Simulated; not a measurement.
Species: Mc I. Configuration: [Rn] 5f14 6d10 7s2 7p3 (a chosen configuration; the ground configuration is not known). Method: non-relativistic Kohn-Sham, r2SCAN, spin-polarised, spherical densities, point nucleus; open shells are filled with parallel spins first (spin-orbit coupling, left out, can overturn this in heavy ions); meta-GGA in the generalised Kohn-Sham scheme; relativity is left out, which matters for an element this heavy; computed with a radial shooting solver on a logarithmic mesh with Libxc functionals.

Unscreened Slater integrals over Kohn-Sham orbitals (hartree). They are taken over the spin-up orbitals.

integral,value
"F0(7p,7p)",0.27176
"F2(7p,7p)",0.14847
"F0(7p,7s)",0.29445
"G1(7p,7s)",0.19608
"F0(7p,6d)",0.33682
"F2(7p,6d)",0.099185
"G1(7p,6d)",0.030052
"G3(7p,6d)",0.026946
"F0(7p,6p)",0.34288
"F2(7p,6p)",0.078990
"G0(7p,6p)",0.011357
"G2(7p,6p)",0.015961
"F0(7s,7s)",0.32601
"F0(7s,6d)",0.39400
"G2(7s,6d)",0.053893
"F0(7s,6p)",0.40383
"G1(7s,6p)",0.023610
"F0(6d,6d)",0.63265
"F2(6d,6d)",0.34086
"F4(6d,6d)",0.23134
"F0(6d,6p)",0.68995
"F2(6d,6p)",0.36456
"G1(6d,6p)",0.44841
"G3(6d,6p)",0.28372
"F0(6p,6p)",0.77008
"F2(6p,6p)",0.42471

Derived for the open shells (J is the average intra-shell exchange parameter used in DFT+U). 7p: J = F2/5 = 0.02969 hartree.

The calculation behind this needed 0.5 s of wall time on one thread (processor not recorded).
